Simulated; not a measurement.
Q: These are the eigenvalues of the occupied orbitals of an atom or ion with whole-number occupations (eV). Method: Dirac Kohn-Sham, PBE, spin-unpolarised, spherical densities, point nucleus; computed with a radial shooting solver on a logarithmic mesh with Libxc functionals.

1s1/2: -174507.0
2s1/2: -34841.45
2p1/2: -33712.23
2p3/2: -24845.10
3s1/2: -9234.050
3p1/2: -8732.191
3p3/2: -6605.077
3d3/2: -5885.357
3d5/2: -5507.265
4s1/2: -2583.103
4p1/2: -2349.227
4p3/2: -1752.288
4d3/2: -1406.288
4d5/2: -1306.728
4f5/2: -851.6067
4f7/2: -822.7860
5s1/2: -647.4131
5p1/2: -547.1351
5p3/2: -381.7793
5d3/2: -240.8244
5d5/2: -217.0824
6s1/2: -114.2551
6p1/2: -80.7849
5f5/2: -54.5254
5f7/2: -50.0215
6p3/2: -49.7317
7s1/2: -14.2522
6d3/2: -14.2304
6d5/2: -12.0170
6f5/2: -0.4319

Which element is it, and in what charge state? The configuration may be excited. Open shells, if any, fill j = l - 1/2 first.

A: Z = 108, hassium, charge 0: Hs in [Hg] 5f14 6p5 6d6 7s2 6f1. The list shows which subshells hold electrons but not how many an open one holds; the 1s level, -6413 hartree, gives Z - s = 113.3 by -(Z - s)^2/2, which with screening and relativity narrows Z to a few neighbours, and the depths of the outer levels then fix element, charge and occupations together.

Timing: the run behind this took 0.28 s of wall time on one thread (processor not recorded).
